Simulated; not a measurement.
Ionisation of neutral lawrencium, [Rn] 5f14 7s2 7p1, to [Rn] 5f14 7s2 as the strength of local exchange is varied. All-electron calculation, scalar-relativistic Kohn-Sham, Slater X-alpha exchange (alpha = 2/3 is LDA exchange), no correlation, spin-polarised, spherical densities, finite nucleus; open shells are filled with parallel spins first (spin-orbit coupling, left out, can overturn this in heavy ions); Fermi nuclear charge, rms radius 5.95 fm (estimated from 0.836 A^(1/3) + 0.57 fm). Program: a radial shooting solver on a logarithmic mesh with Libxc functionals.

alpha	E(Lr) (hartree)	exchange (hartree)	IE (eV)	-e of the level emptied (eV)	<r> of it (bohr)
0.618	-37422.2178	-512.0602	3.266	1.467 (7p)	5.600
0.667	-37463.2627	-553.3052	3.465	1.645 (7p)	5.446
0.677	-37471.6451	-561.7341	3.506	1.682 (7p)	5.416
0.734	-37519.4629	-609.8539	3.746	1.902 (7p)	5.255
0.979	-37725.7322	-818.1327	4.871	2.969 (7p)	4.698
0.997	-37740.9338	-833.5273	4.959	3.055 (7p)	4.663
1.014	-37755.2967	-848.0783	5.044	3.137 (7p)	4.632

NIST Atomic Spectra Database: 4.96 +/- 0.05 eV (measured). The Delta-SCF value meets it near alpha = 1.00. Open shells are spherical and high-spin; term and fine-structure splittings are not resolved. Spin-orbit splitting is averaged out at the scalar-relativistic level.

Timing: 14 timed runs behind this took 0.43 to 0.47 s of wall time each (median 0.45 s), on one thread (processor not recorded).
